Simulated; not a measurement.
Reactions of `FB(S)[CH2][GeH3]`.

Program: an electronic-structure code. Geometries: PBE0-D4/def2-TZVP. ΔE: electronic, gas phase. CCSD(T)/CBS adds triple-zeta CCSD(T) − MP2 to the extrapolated MP2 energy (def2 sets, frozen cores). This one scheme is used for every species. For Ge outer-core shells are correlated without core-valence functions, which leaves a few kJ/mol of doubt a bond. Scalar relativity is left out up to krypton. Each species was taken in one conformer, which may not be the lowest.

Question: Order these by ΔE at CCSD(T)/CBS, lowest first. (Best estimate.)
A. `FB(S)[CH2][GeH3]` + `N[SiH3]` → `[SiH3]N[CH2][GeH3]` + `FBS`
B. `FB(S)[CH2][GeH3]` + NH₃ → `NB(F)S` + `[CH3][GeH3]`
C. `FB(S)[CH2][GeH3]` + HCl → `FB(S)Cl` + `[CH3][GeH3]`
D. `FB(S)[CH2][GeH3]` + H₂ → `FBS` + `[CH3][GeH3]`

Answer: B (-0.88 eV), C (-0.61 eV), D (+0.01 eV), A (+1.16 eV).

Largest T1 diagnostic: 0.014, for `FBS`.

Wall-clock times of runs on species here: PBE0-D4/def2-TZVP vibrational analysis (8 runs), 0.15 s to 2.3 min each. They ran on 2 to 4 threads of AMD EPYC 7R13 or Arm Neoverse V2 (where recorded). Some shared hosts; development build.
